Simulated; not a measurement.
Stepwise reaction of `C[SiH](F)N[SiH2]F` with hydrogen, as a gas-phase model of exchange steps in deposition or etching. ΔE in kJ/mol.

Computed with an electronic-structure code on PBE0-D4/def2-TZVP structures; ΔE is electronic, products minus reactants. CBS: MP2 limit from def2 TZ/QZ plus the TZ coupled-cluster correction, frozen cores. This one scheme is used for every species. DFT in def2-TZVPP. B3LYP here is the variant with VWN-RPA as its local correlation; programs differ in this. One conformer a species, not always the lowest.

```json
{"step": "1", "reaction": "`C[SiH](F)N[SiH2]F` + H₂ → `C[SiH2]N[SiH2]F` + H–F", "PBE-D4": "131.6", "B3LYP-D4": "140.2", "ωB97M-V": "141.3", "CCSD(T)/CBS": "137.1"}
```

Question: Give the row of step 2, `C[SiH2]N[SiH2]F` + H₂ → `C[SiH2]N[SiH3]` + H–F. (Best estimate.)

Answer: Computed: 
```tsv
step	reaction	PBE-D4	B3LYP-D4	ωB97M-V	CCSD(T)/CBS
2	`C[SiH2]N[SiH2]F` + H₂ → `C[SiH2]N[SiH3]` + H–F	130.8	138.8	139.6	136.2
```

Question: By hand: ΔE of the 2 steps together at CCSD(T)/CBS.

Answer: (137.1) + (136.2) = 273.3 kJ/mol, or 136.6 kJ/mol a step.

In ΔE the steps differ by no more than 0.9 kJ/mol. All are uphill at CCSD(T)/CBS. PBE-D4 differs from CCSD(T)/CBS by -5.5 to -5.4 kJ/mol a step. Isolated molecules leave out the surface, adducts and barriers. Largest T1 diagnostic: 0.011.

Wall times of runs on species here: PBE0-D4/def2-TZVP vibrational analysis (4 runs), 0.15 s to 1.8 min each. They ran on 2 to 4 threads of AMD EPYC 7R13 or Intel Xeon Platinum 8488C (where recorded), plus one NVIDIA H100 GPU for one of the runs. Some shared hosts and GPUs; development build.
